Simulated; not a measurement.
Values are calculated unless marked as measured or tabulated.
Species: Pa I. Configuration: [Rn] 5f2 6d1 7s2. Code: a radial shooting solver on a logarithmic mesh with Libxc functionals. Model: Dirac Kohn-Sham, LDA (Slater exchange, Perdew-Wang correlation), spin-unpolarised, spherical densities, point nucleus; open shells fill j = l - 1/2 first.

Radial electron density D(r) = 4 pi r^2 rho(r):

```
   r/bohr * D(r) (the largest magnitude, 171, reaches the edge; | marks zero)
 0.002728 |                      *
 0.003757 |                              *
 0.005173 |                                     *
 0.007182 |                                           *
  0.00989 |                                            *
  0.01362 |                                         *
  0.01876 |                                      *
  0.02583 |                                           *
  0.03557 |                                                     *
  0.04899 |                                                      *
  0.06746 |                                             *
   0.0929 |                                                *
   0.1279 |                                                     *
   0.1762 |                                     *
   0.2426 |                                  *
   0.3341 |                                    *
   0.4601 |                   *
   0.6337 |           *
   0.8727 |        *
    1.211 |   *
    1.668 |  *
    2.297 |*
    3.164 *
    4.357 *
        6 *
    8.263 *
    11.38 *
```

D(r) has 4 maxima, at r = 0.00898, 0.0428, 0.119, 0.296 bohr, and minima at 0.0183, 0.0755, 0.212 bohr, inside which lie 2.06, 10.91, 30.10 electrons.

Timing: the calculation behind this took 0.25 s of wall time on one thread (processor not recorded).
